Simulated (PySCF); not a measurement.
Run record: geometry optimisation, MoCp(NO)2F (`[O+]#[N]->[Mo-]1234([F])(<-[N]#[O+])<-[cH]5[cH]->1[cH]->2[cH-]->3[cH]->45`).

Computed with PBE0-D3(BJ)/def2-SVP geometry optimisation, gas phase, def2 core potentials past Kr (PySCF 2.14.0). Start geometry: GFN2-xTB. The input is one job of a driver script: a line of settings, then coordinates in Å.

Input:
```
{"job": {"xc": "PBE0", "basis": "def2-SVP", "d3": "d3bj", "grid": 1, "maxiter": 30, "shake": 0.03, "kind": "geom"}, "charge": 0, "multiplicity": 1}
Mo     0.032310    -0.125810    -0.889590
C     -1.286840     0.067370     1.068640
C     -0.295480     1.049270     1.094630
C      1.108480     0.379050     1.112690
C      0.729860    -1.044820     1.051220
C     -0.672480    -1.176760     1.066670
H     -2.295960     0.268050     1.236530
H     -0.328020     2.127030     1.317830
H      1.967940     0.834460     1.398890
H      1.458670    -1.818420     1.277230
H     -1.209550    -2.147900     1.169090
N      1.392820    -0.079540    -1.945300
O      2.272120     0.007800    -2.635550
N     -0.789370     1.169430    -1.946030
O     -1.178090     2.014790    -2.608530
F     -0.940760    -1.557950    -1.702000
```

Output:
```
step   0  E = -620.48610835  max force = 0.157789
step   1  E = -620.52879438  max force = 0.036515
step   2  E = -620.53641082  max force = 0.018786
step   3  E = -620.54131826  max force = 0.015117
step   4  E = -620.54229123  max force = 0.005487
step   5  E = -620.54269386  max force = 0.004378
step   6  E = -620.54295422  max force = 0.003902
step   7  E = -620.54308642  max force = 0.003433
step   8  E = -620.54313357  max force = 0.001383
step   9  E = -620.54315249  max force = 0.000661
step  10  E = -620.54315671  max force = 0.000835
step  11  E = -620.54315730  max force = 0.000369
optimisation converged
```

Energies in Eh; «max force» is the largest Cartesian gradient component in Eh/bohr.

Give the first gradient maximum in eV/Å.

With 1 Eh/bohr = 51.422 eV/Å, 8.114 eV/Å.

How much energy does the optimisation release, in kJ/mol?

E(step 0) − E(last step) = 0.057049 Eh, which is 149.8 kJ/mol.

Main results: final energy -620.54316 Eh after 11 steps; dipole 4.53 D.

Give the final coordinates.

0.246 Å rms from the input after alignment:
```
atom  x, y, z in Å
Mo1   -0.0967   -0.1726   -0.9511
C2    -1.2911    0.0081    1.0992
C3    -0.2587    0.9982    1.0448
C4     0.9894    0.3298    1.0379
C5     0.7379   -1.0784    1.0877
C6    -0.6651   -1.2607    1.1338
H7    -2.3633    0.1981    1.1194
H8    -0.4104    2.0771    1.0221
H9     1.9704    0.8033    1.0094
H10    1.4903   -1.8658    1.0982
H11   -1.1800   -2.2203    1.1146
N12    1.4631    0.0418   -1.8387
O13    2.5415    0.3207   -2.1803
N14   -0.8251    1.2330   -1.8223
O15   -1.2218    2.2760   -2.1559
F16   -0.9148   -1.7222   -1.7525
```

On one thread, Intel Xeon 6975P-C (x86_64), on a shared host, this took 3.7 min and 0.95 GiB of memory at its peak.
Labels such as C1 count atoms from 1, the log's own numbers from 0.
